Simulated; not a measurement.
Es17+, configuration [Hg] 5f2. Calculated with a radial shooting solver on a logarithmic mesh with Libxc functionals: Dirac Kohn-Sham, PBE, spin-unpolarised, spherical densities, point nucleus; open shells fill j = l - 1/2 first.

Unscreened Slater integrals over Kohn-Sham orbitals (cm^-1). Large and small components are both included. Empty in this configuration: 5f7/2.

integral,value
"F0(5f5/2,5f5/2)",236910
"F2(5f5/2,5f5/2)",123570
"F4(5f5/2,5f5/2)",83562
"F0(5f5/2,6s1/2)",201710
"G3(5f5/2,6s1/2)",50929
"F0(5f5/2,5d5/2)",252010
"F2(5f5/2,5d5/2)",130500
"F4(5f5/2,5d5/2)",88198
"G1(5f5/2,5d5/2)",161860
"G3(5f5/2,5d5/2)",102810
"G5(5f5/2,5d5/2)",74535
"F0(5f5/2,5d3/2)",255040
"F2(5f5/2,5d3/2)",130880
"G1(5f5/2,5d3/2)",161600
"G3(5f5/2,5d3/2)",102300
"F0(5f5/2,5f7/2)",235450
"F2(5f5/2,5f7/2)",122860
"F4(5f5/2,5f7/2)",83087
"G2(5f5/2,5f7/2)",122600
"G4(5f5/2,5f7/2)",82941
"G6(5f5/2,5f7/2)",62111
"F0(6s1/2,6s1/2)",182970
"F0(6s1/2,5d5/2)",209580
"G2(6s1/2,5d5/2)",38598
"F0(6s1/2,5d3/2)",211060
"G2(6s1/2,5d3/2)",34905
"F0(6s1/2,5f7/2)",200960
"G3(6s1/2,5f7/2)",52224
"F0(5d5/2,5d5/2)",271190
"F2(5d5/2,5d5/2)",144260
"F4(5d5/2,5d5/2)",99258
"F0(5d5/2,5d3/2)",275130
"F2(5d5/2,5d3/2)",146050
"G2(5d5/2,5d3/2)",145430
"G4(5d5/2,5d3/2)",100090
"F0(5d5/2,5f7/2)",250200
"F2(5d5/2,5f7/2)",129210
"F4(5d5/2,5f7/2)",87203
"G1(5d5/2,5f7/2)",160080
"G3(5d5/2,5f7/2)",101580
"G5(5d5/2,5f7/2)",73634
"F0(5d3/2,5d3/2)",279330
"F2(5d3/2,5d3/2)",148330
"F0(5d3/2,5f7/2)",253140
"F2(5d3/2,5f7/2)",129440
"G3(5d3/2,5f7/2)",100550
"G5(5d3/2,5f7/2)",72841
"F0(5f7/2,5f7/2)",234040
"F2(5f7/2,5f7/2)",122210
"F4(5f7/2,5f7/2)",82673
"F6(5f7/2,5f7/2)",61916

The run behind this took 0.25 s of wall time on one thread (processor not recorded).
